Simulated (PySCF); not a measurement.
NICS in rings of unrelated molecules.

Probes without a nucleus sit at each ring's centroid and 1 Å off its mean plane on both sides; NICS is minus the shielding there, NICSzz its component along the normal. Level: GIAO PBE0/pcSseg-1 (PySCF, non-relativistic, gas phase) on the GFN2-xTB geometries, one conformer each. Atom numbers follow the mapped SMILES.

Question: Order these rings by mean NICS(1)zz, lowest (most negative) first (ppm).
A. ring C3–C4–C5–C7–S9 in `[CH3:1][CH2:2][C@@H:3]1[CH2:4][C:5]([F:6])=[C:7]([F:8])[S@:9]1=[O:10]`
B. ring C3–C4–P6 in `[CH2:1]=[CH:2][C:3]1=[C:4]([CH3:5])[P:6]1[C:7]([F:8])=[C:9]([F:10])[F:11]`
C. ring C4–C5–C6–C7–C8 in `[CH3:1][NH:2][N:3]=[C:4]1[CH2:5][CH2:6][CH2:7][CH2:8]1`
D. ring C2–N3–N4–C6–P8 in `[CH3:1][c:2]1[n:3][n:4]([CH3:5])[c:6]([CH3:7])[p:8]1`
E. ring C5–P6–C7–C8–C9 in `[F:1][C:2]([F:3])([F:4])[C@@H:5]1[PH2+:6][CH2:7][CH2:8][C@@H:9]1[SiH3:10]` (charge +1)
F. ring C2–C3–Si4–Si5–Si6 in `[O:1]=[C:2]1[CH2:3][SiH2:4][SiH2:5][SiH2:6]1`
G. ring C3–C4–Si5–Si6 in `[CH3:1][S:2][C@@H:3]1[CH2:4][SiH2:5][Si@@H:6]1[C:7]#[N:8]`

Answer: D (-25.6), B (-19.9), E (-5.8), C (-2.7), A (-0.9), F (1.9), G (6.4).

| SMILES | ring | NICS(0) | NICS(1) | NICS(1)zz | HOMA | rms pucker (Å) | ring atoms with four or more neighbours |
| --- | --- | --- | --- | --- | --- | --- | --- |
| Cc1nn(C)c(C)p1 | 5-membered ring with 2 N and P; formal bonds all aromatic | -10.9 | -11.4 | -25.6 | 0.82 | 0.00 | 0 |
| C=CC1=C(C)P1C(F)=C(F)F | 3-membered ring with P; formal bonds 1 double, 2 single | -28.5 | -9.2 | -19.9 | -1.13 | 0.00 | 0 |
| FC(F)(F)[C@@H]1[PH2+]CC[C@@H]1[SiH3] | 5-membered ring with P; formal bonds all single | -6.3 | -4.6 | -5.8 | – | 0.19 | 5 |
| CNN=C1CCCC1 | 5-membered carbocycle; formal bonds all single | -2.8 | -3.3 | -2.7 | – | 0.17 | 4 |
| CC[C@@H]1CC(F)=C(F)[S@]1=O | 5-membered ring with S; formal bonds 1 double, 4 single | -5.3 | -2.6 | -0.9 | – | 0.17 | 2 |
| O=C1C[SiH2][SiH2][SiH2]1 | 5-membered ring with 3 Si; formal bonds all single | -0.3 | -2.0 | 1.9 | – | 0.23 | 4 |
| CS[C@@H]1C[SiH2][Si@@H]1C#N | 4-membered ring with 2 Si; formal bonds all single | 1.5 | -0.8 | 6.4 | – | 0.07 | 4 |

NICS(0) gives another order. The isotropic NICS(1) gives the same order. HOMA uses Krygowski's 1993 parameters; it is left out where a ring has a four-coordinate atom, a triple bond, no multiple bond or a kind of bond without parameters. NICS(1) and NICS(1)zz are means over the two faces.

Timing: 7 timed runs behind this (PBE0/pcSseg-1 NMR shielding; inputs of 14 to 21 atoms) took 22 to 61 s of wall time each (median 37 s), on one thread of various Arm Neoverse and Intel Xeon processors (where recorded). Some hosts were shared, so the times are rough.
